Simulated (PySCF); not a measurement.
C2H7FSi3, SMILES F[SiH2]C#C[SiH2][SiH3]. Atoms are numbered in the order given.

```xyz
13

F      2.9929     1.4350     0.9923
Si     2.9012    -0.0770     0.3686
C      1.1559    -0.4666    -0.0255
C     -0.0183    -0.7483    -0.2985
Si    -1.7902    -1.0824    -0.6749
Si    -3.0276     0.8352    -0.0918
H      3.4097    -1.0390     1.3972
H      3.7189    -0.1163    -0.8852
H     -1.9320    -1.3897    -2.1409
H     -2.2444    -2.2781     0.1174
H     -2.8532     1.1196     1.3745
H     -2.5399     2.0110    -0.8923
H     -4.4869     0.6068    -0.3833
```
Charge 0, spin multiplicity 1.

Geometry optimised at PBE-D3(BJ)/def2-SVP. This is a generated structure with no PubChem entry under its InChIKey; it may be hypothetical.

Two levels are set side by side: PBE/pcSseg-1 (PySCF) and PBE0/pcSseg-1 (PySCF). GIAO shifts against CFCl3 (¹⁹F), TMS (²⁹Si), TMS (¹H), TMS (¹³C) at the same level; non-relativistic, no solvent, atoms listed together averaged. Differences are taken from unrounded values.

```tsv
quantity	PBE0	PBE	PBE minus PBE0
δ(¹⁹F) of F1 (ppm)	-216.7	-238.1	-21.4
δ(²⁹Si) of Si2 (ppm)	-31.6	-32.5	-1.0
δ(¹³C) of C3 (ppm)	123.0	121.6	-1.4
δ(¹³C) of C4 (ppm)	121.2	118.0	-3.1
δ(²⁹Si) of Si5 (ppm)	-93.3	-98.0	-4.7
δ(²⁹Si) of Si6 (ppm)	-100.0	-104.2	-4.2
δ(¹H) of H7, H8 (ppm)	5.51	5.72	0.22
δ(¹H) of H9, H10 (ppm)	4.75	4.86	0.11
```

Rough cost on one machine, each run with all the roots and properties that it gave: PBE0 against PBE within a factor of 2.
